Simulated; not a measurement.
Isoelectronic series with 12 electrons, all held in the configuration [Ne] 3s2, which need not be the ground one along the series. All-electron calculation, scalar-relativistic Kohn-Sham, BLYP, spin-polarised, spherical densities, finite nucleus; Fermi nuclear charge, rms radius of each element as measured or else 0.836 A^(1/3) + 0.57 fm. Program: a radial shooting solver on a logarithmic mesh with Libxc functionals. Total energies (hartree) and orbital eigenvalues (hartree):

| ion | E (hartree) | 3s | 2p | 2s | 1s |
|---|---|---|---|---|---|
| Re63+ | -11929.5442 | -264.5940 | -588.5189 | -644.9026 | -2831.693 |
| Hg68+ | -13785.3622 | -310.0931 | -682.9828 | -755.7266 | -3281.265 |
| At73+ | -15816.7421 | -360.3552 | -785.3377 | -878.9921 | -3776.118 |
| Th78+ | -18038.0403 | -415.8234 | -895.8336 | -1016.124 | -4320.565 |
| Am83+ | -20468.2393 | -477.0714 | -1014.740 | -1169.002 | -4920.508 |
| Fm88+ | -23130.9147 | -544.8207 | -1142.348 | -1340.023 | -5583.333 |
| Db93+ | -26053.1434 | -619.9335 | -1278.981 | -1532.086 | -6317.388 |
| Ds98+ | -29271.3451 | -703.5512 | -1424.984 | -1749.106 | -7134.157 |
| Mc103+ | -32833.7523 | -797.1794 | -1580.726 | -1996.355 | -8049.015 |

Time and hardware: 9 timed runs behind this needed 0.13 to 5.4 s of wall time each (median 0.13 s), on one thread of Arm Neoverse N1. The hosts were shared with other jobs.
